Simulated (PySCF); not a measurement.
One of the candidates below gave these computed data.

All candidates are C4H5F3O.

| technique | computed result |
| --- | --- |
| NMR, other nuclei | isotropic shieldings of nuclei other than C and H, by class: 237 (1 O), 269 (2 F), 294 (1 F) ppm [GIAO PBE0/pcSseg-1] |
| Dipole | 2.60 D [PBE0/pcSseg-1] |
| 13C NMR | chemical shifts (computed TMS as zero) by class: 161.8 (1 C), 126.1 (1 C), 113.7 (1 C), 67.8 (1 C) ppm [GIAO PBE0/pcSseg-1] |
| 1H NMR | chemical shifts (computed TMS as zero) by class: 7.20 (1 H), 6.33 (1 H), 5.38 (1 H), 4.71 (2 H) ppm [GIAO PBE0/pcSseg-1] |
| Rotational structure | rotational constants A, B, C: 3.878, 1.055, 0.885 GHz [GFN2-xTB] |

Electronic properties: PySCF, gas phase, density fitting. Levels stand in brackets. Isolated species at its GFN2-xTB geometry (one conformer only). Each NMR value is the plain mean over a class of atoms that symmetry, rotation or inversion makes alike.

Question: Which candidate is it?
A. `F/C=C/COC(F)F`
B. `FCO/C=C\C(F)F`
C. `FC(F)(F)[C@@H]1CCO1`
D. `CCC(F)(F)C(=O)F`
E. `CCC(=O)C(F)(F)F`

Answer: A. It is `F/C=C/COC(F)F`. Numbering: `[F:1]/[CH:2]=[CH:3]/[CH2:4][O:5][CH:6]([F:7])[F:8]`. Its formula, C4H5F3O, gives 1 degree of unsaturation: 0 rings and 1 π bond in the structure found. 4 carbons fall into 4 classes; from least to most shielded: vinylic C–F carbon [C2] (161.8 ppm), CHF2 carbon [C6] (126.1 ppm), alkene CH carbon [C3] (113.7 ppm), sp3 carbon bound to oxygen [C4] (67.8 ppm). Hydrogen classes from least to most shielded: 1 H on a vinylic C–F carbon, C2 (7.20 ppm), 1 H on a CHF2 carbon, C6 (6.33 ppm), 1 H on an alkene CH carbon, C3 (5.38 ppm), 2 H on an sp3 carbon bound to oxygen, C4 (4.71 ppm, a mean of values up to 0.5 ppm apart in this geometry). The other shieldings belong to: 237 ppm, ether oxygen [O5]; 269 ppm, fluorine of a CF2 group [F7/F8]; 294 ppm, vinyl fluorine [F1]. The optimised geometry has point group C1 and is an asymmetric top.

The others, at the same levels:
- `CCC(=O)C(F)(F)F` fails: its computed 13C shifts are 199.7 (1 C), 125.9 (1 C), 33.3 (1 C), 7.9 (1 C) ppm, 1H shifts are 2.89 (2 H), 1.18 (3 H) ppm and rotational constant A is 3.501 GHz (against 3.878 GHz).
- `FCO/C=C\C(F)F` fails: its computed 13C shifts are 156.4 (1 C), 116.2 (1 C), 113.2 (1 C), 106.0 (1 C) ppm, 1H shifts are 7.10 (1 H), 6.64 (1 H), 5.80 (2 H), 5.34 (1 H) ppm and rotational constant A is 5.138 GHz (against 3.878 GHz).
- `FC(F)(F)[C@@H]1CCO1` fails: its computed 13C shifts are 134.1 (1 C), 81.2 (1 C), 72.3 (1 C), 24.7 (1 C) ppm, 1H shifts are 4.96 (1 H), 4.85 (1 H), 4.83 (1 H), 2.95 (1 H), 2.75 (1 H) ppm and smallest rotational constant is 1.496 GHz (against 0.885 GHz).
- `CCC(F)(F)C(=O)F` fails: its computed 13C shifts are 163.1 (1 C), 123.8 (1 C), 34.3 (1 C), 9.1 (1 C) ppm, 1H shifts are 2.25 (2 H), 1.10 (3 H) ppm and rotational constant A is 2.316 GHz (against 3.878 GHz).

Each candidate is one conformer, not necessarily the lowest. Dipoles, sizes and rotational constants follow the conformer. The torsions of the flexible species, by atom-mapped SMILES:
- `[F:1]/[CH:2]=[CH:3]/[CH2:4][O:5][CH:6]([F:7])[F:8]`: C2–C3–C4–O5 -10°, C3–C4–O5–C6 -76°, C4–O5–C6–F7 140°
- `[CH3:1][CH2:2][C:3](=[O:4])[C:5]([F:6])([F:7])[F:8]`: C1–C2–C3–O4 0°, C2–C3–C5–F6 180°
- `[F:1][CH2:2][O:3]/[CH:4]=[CH:5]\[CH:6]([F:7])[F:8]`: F1–C2–O3–C4 70°, C2–O3–C4–C5 -173°, C4–C5–C6–F7 -109°
- `[F:1][C:2]([F:3])([F:4])[C@@H:5]1[CH2:6][CH2:7][O:8]1`: F1–C2–C5–C6 171°
- `[CH3:1][CH2:2][C:3]([F:4])([F:5])[C:6](=[O:7])[F:8]`: C1–C2–C3–F4 180°, C2–C3–C6–O7 109°

Run times: 7 timed runs behind this (inputs of 13 atoms) needed 14 to 50 s of wall time each (median 33 s), on one thread of various Arm Neoverse and Intel Xeon processors (where recorded). Some hosts were shared, so the times are rough.
